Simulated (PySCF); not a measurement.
Geometry:
```tsv
atom	x (Å)	y (Å)	z (Å)
C1	2.952	0.214	-0.105
N2	1.993	0.199	0.705
C3	0.669	0.086	0.314
C4	0.132	0.815	-0.664
C5	-1.324	0.803	-1.000
C6	-2.073	-0.261	-0.262
C7	-1.545	-0.987	0.707
C8	-0.138	-0.833	1.189
H9	3.949	0.359	0.285
H10	2.853	0.079	-1.186
H11	0.751	1.500	-1.228
H12	-1.445	0.658	-2.081
H13	-1.765	1.784	-0.774
H14	-3.100	-0.412	-0.567
H15	-2.132	-1.743	1.211
H16	0.351	-1.812	1.235
H17	-0.135	-0.439	2.212
```

Geometry: GFN2-xTB; GIAO absolute shieldings from PySCF, gas phase, non-relativistic, averaged over equivalent atoms.

At mPW1PW91/6-31G (90 basis functions, roughly 30 core-seconds):
| atoms | σ (ppm) |
| --- | --- |
| C3 | 56.1 |
| C1 | 63.7 |
| C7 | 79.1 |
| C6 | 80.2 |
| C4 | 99.5 |
| C8 | 169.2 |
| C5 | 172.1 |
| N2 | -116.4 |
| H10 | 24.72 |
| H9 | 25.55 |
| H15 | 26.93 |
| H14 | 27.04 |
| H11 | 27.78 |
| H16/H17 | 29.91 |
| H12/H13 | 30.06 |

**Question.** What do these become at PBE0/pcSseg-1?

**Answer.** 
```json
{"atoms": "C3", "σ at PBE0/pcSseg-1": "31.2", "change": "-24.9"}
{"atoms": "C1", "σ at PBE0/pcSseg-1": "38.7", "change": "-25.0"}
{"atoms": "C7", "σ at PBE0/pcSseg-1": "55.3", "change": "-23.8"}
{"atoms": "C6", "σ at PBE0/pcSseg-1": "55.8", "change": "-24.4"}
{"atoms": "C4", "σ at PBE0/pcSseg-1": "79.0", "change": "-20.5"}
{"atoms": "C8", "σ at PBE0/pcSseg-1": "153.0", "change": "-16.2"}
{"atoms": "C5", "σ at PBE0/pcSseg-1": "155.2", "change": "-16.9"}
{"atoms": "N2", "σ at PBE0/pcSseg-1": "-145.1", "change": "-28.7"}
{"atoms": "H10", "σ at PBE0/pcSseg-1": "24.04", "change": "-0.68"}
{"atoms": "H9", "σ at PBE0/pcSseg-1": "24.80", "change": "-0.75"}
{"atoms": "H15", "σ at PBE0/pcSseg-1": "25.67", "change": "-1.26"}
{"atoms": "H14", "σ at PBE0/pcSseg-1": "25.73", "change": "-1.31"}
{"atoms": "H11", "σ at PBE0/pcSseg-1": "26.61", "change": "-1.17"}
{"atoms": "H16/H17", "σ at PBE0/pcSseg-1": "28.62", "change": "-1.29"}
{"atoms": "H12/H13", "σ at PBE0/pcSseg-1": "28.65", "change": "-1.41"}
```

The largest change is at N2 (imine nitrogen). Cost: 181 basis functions, of the order of 70 core-seconds. The order of the carbon signals is the same at both levels.
